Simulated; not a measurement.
Results of a calculation; reference values are marked as such.
All-electron atom: Ra XXI in [Xe] 4f14 (the NIST ground configuration). Level of theory: Dirac Kohn-Sham, PBE, spin-unpolarised, spherical densities, finite nucleus; Fermi nuclear charge, rms radius 5.7211 fm (a radial shooting solver on a logarithmic mesh with Libxc functionals). Some entries of the table are withheld. Estimate them.

orbital  occ.  eigenvalue (eV)  <1/r> (bohr^-1)
1s1/2       2        -104350.4            113.4
2s1/2       2        -19525.50            28.42
2p1/2       2        -18831.46            28.39
2p3/2       4        -15755.85            21.65
3s1/2       2        -5170.811            10.39
3p1/2       2        -4852.947            10.31
3p3/2       4        -4151.823            8.531
3d3/2       4        -3635.827            8.434
3d5/2       6        -3490.221            8.060
4s1/2       2        -1590.173            4.456
4p1/2       2              (1)            4.350
4p3/2       4              (2)            3.741
4d3/2       4        -1038.137            3.561
4d5/2       6        -1004.430            3.431
4f5/2       6        -702.9898            3.159
4f7/2       8        -694.4418            3.111
5s1/2       2        -641.5017            2.049
5p1/2       2        -585.1504            1.960
5p3/2       4        -537.5814            1.759
5d3/2       0        -449.7522            1.609
5d5/2       0        -441.3338            1.570
6s1/2       0        -347.1714            1.148
5f5/2       0        -337.4371              (3)
5f7/2       0        -335.5337              (4)
6p1/2       0        -322.2740            1.102
6p3/2       0        -303.3757            1.020

Answer. 
(1) 4p1/2 eigenvalue (eV): -1448.145
(2) 4p3/2 eigenvalue (eV): -1268.154
(3) 5f5/2 <1/r> (bohr^-1): 1.351
(4) 5f7/2 <1/r> (bohr^-1): 1.341

The run behind this took 0.16 s of wall time on one thread (processor not recorded).
